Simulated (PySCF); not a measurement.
Problem. Give a PBE0-D3(BJ)/def2-SVP geometry of SnH2Me(OAc) (`[H][Sn]([H])([CH3])[O]C(C)=O`).

Solution. 
```xyz
14
C3H8O2Sn angstrom
Sn     0.7862    1.1498    0.5325
H      0.6873    1.0873    2.2352
H      2.3572    1.0417   -0.1253
C     -0.3367    2.7809   -0.2860
H      0.0801    3.7403    0.0525
H     -1.3829    2.7069    0.0427
H     -0.3027    2.7415   -1.3834
O     -0.3741   -0.3825   -0.2692
C      0.1472   -1.5120    0.1373
C     -0.5625   -2.7450   -0.3427
O      1.1352   -1.5339    0.8547
H     -0.0480   -3.6433    0.0159
H     -0.6053   -2.7421   -1.4414
H     -1.6005   -2.7333    0.0205
```

Orientation and origin are arbitrary. Atoms count from 1 in this order. Sn1 and O11 aren't drawn bonded (3 bonds apart) but lie 2.73 Å from each other; Cordero's covalent radii sum to 2.05 Å. O8 (oxygen bonded to C and Sn) is bent (angle 107.1°). The 6 heavy atoms lie in one plane (0.006 Å rms). The 2 C–O bonds span 1.221 Å (C9–O11) to 1.309 Å (O8–C9), a spread of 0.088 Å.

Bonds between heavy atoms (Å): Sn1–C4 2.143, Sn1–O8 2.083, O8–C9 1.309, C9–C10 1.501, C9–O11 1.221.

Method used: PySCF 2.14.0, PBE0-D3(BJ)/def2-SVP geometry optimisation, gas phase, def2 core potentials past Kr.

Point group: near Cs, missed by 0.10 Å at most; the miss may be what the optimiser left on a soft mode. Whether it is a minimum is left open (no frequencies). One conformer, not necessarily the lowest (C4–Sn1–O8–C9 -179°, Sn1–O8–C9–C10 180°).

Run time: the PBE0-D3(BJ)/def2-SVP geometry optimisation behind this (14 atoms in its input) took 3.1 min of wall time on one thread of AMD EPYC, with a peak memory of 0.52 GiB. The host was shared with other jobs.
